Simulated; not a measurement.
The gradient vanishes at this geometry of [TiF(OH)2]+.

```xyz
6

Ti    -0.3511     0.0000     0.3048
F     -1.5609     0.0000     1.5248
O     -0.8692     0.0000    -1.3351
H     -0.7179     0.0000    -2.2902
O      1.3269     0.0000     0.6636
H      2.1722     0.0000     1.1321
```
Charge +1, spin multiplicity 1.

Question: A frequency calculation with PBE0/def2-TZVP, restricted as run follows. What does it show?

Answer: First-order saddle, 96i cm⁻¹. Harmonic wavenumbers (cm⁻¹): 96i, 179, 210, 247, 379, 513, 544, 790, 918, 949, 3807, 3824. The lowest imaginary mode moves mainly H6, H4. Stepping along it and relaxing lowers the energy by 1.08 kcal/mol: the bonds are kept, in a shape that is pyramidal, angles summing to 342° (that point against this one: sorted bond angles differing by up to 12°), and the point group is then Cs (minimum).
